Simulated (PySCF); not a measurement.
Molecule: `N[SiH](N)C[SiH3]`, CH10N2Si2.

Molfile (atoms numbered from 1):
```
CH10N2Si2
     RDKit          3D

 15 14  0  0  0  0  0  0  0  0999 V2000
   -1.2644    0.4155   -1.3170 N   0  0  0  0  0  0  0  0  0  0  0  0
   -0.8870   -0.7310   -0.0806 Si  0  0  0  0  0  4  0  0  0  0  0  0
   -1.6723   -0.1782    1.3514 N   0  0  0  0  0  0  0  0  0  0  0  0
    0.9952   -0.7940   -0.0376 C   0  0  0  0  0  0  0  0  0  0  0  0
    1.8069    0.8995    0.0354 Si  0  0  0  0  0  4  0  0  0  0  0  0
   -2.2256    0.6885   -1.4858 H   0  0  0  0  0  0  0  0  0  0  0  0
   -0.7018    0.4930   -2.1558 H   0  0  0  0  0  0  0  0  0  0  0  0
   -1.3996   -2.1322   -0.2526 H   0  0  0  0  0  0  0  0  0  0  0  0
   -1.9601   -0.8252    2.0743 H   0  0  0  0  0  0  0  0  0  0  0  0
   -1.4992    0.7510    1.7169 H   0  0  0  0  0  0  0  0  0  0  0  0
    1.2977   -1.3808    0.8467 H   0  0  0  0  0  0  0  0  0  0  0  0
    1.3761   -1.3380   -0.9200 H   0  0  0  0  0  0  0  0  0  0  0  0
    1.7336    1.5891   -1.2893 H   0  0  0  0  0  0  0  0  0  0  0  0
    1.1383    1.7638    1.0590 H   0  0  0  0  0  0  0  0  0  0  0  0
    3.2535    0.7950    0.4112 H   0  0  0  0  0  0  0  0  0  0  0  0
  1  2  1  0
  2  3  1  0
  2  4  1  0
  4  5  1  0
  1  6  1  0
  1  7  1  0
  2  8  1  0
  3  9  1  0
  3 10  1  0
  4 11  1  0
  4 12  1  0
  5 13  1  0
  5 14  1  0
  5 15  1  0
M  END
```

Spin–spin couplings on one PBE0-D3(BJ)/def2-SVP geometry, PySCF, gas phase, non-relativistic, equivalent pairs averaged (spin–dipole term only in couplings to heteroatoms); isotopes ²⁹Si, ¹H, ¹³C, ¹⁵N; functional B3LYP.

Q: How do the couplings (Hz) change with the basis set? Times are CPU seconds on shared hosts with different chips, so compare them loosely. Far from the basis limit: 6-31G*, pcJ-0, def2-TZVP, cc-pVTZ.

A: 
```
basis set  functions  ¹J(Si2,H8)  ¹J(Si5,H13)  ¹J(C4,H11)  ¹J(N1,H6)  ¹J(Si2,C4)  ¹J(C4,Si5)  ¹J(N1,Si2)  core-s
   6-31G*         98      -185.2       -175.5       133.7      -75.4       -58.6       -52.7        21.9      13
    pcJ-0        103      -223.4       -205.3       107.1      -66.0       -40.0       -33.9        16.6      14
def2-TZVP        227      -180.8       -163.2       117.8      -74.3       -46.4       -38.3        17.2      40
    pcJ-1        243      -228.9       -207.7       125.5      -80.9       -52.8       -44.2        21.3      56
  cc-pVTZ        298      -167.0       -151.3       111.0      -67.2       -43.5       -35.3        15.9      60
```

The Fermi-contact term samples the wavefunction at the nucleus, which is why sets with added tight s functions (names with J) are made for couplings.

Hardware used for the timed runs behind this: one thread of Intel Xeon Platinum 8375C (where recorded). Some machines were shared with other jobs.
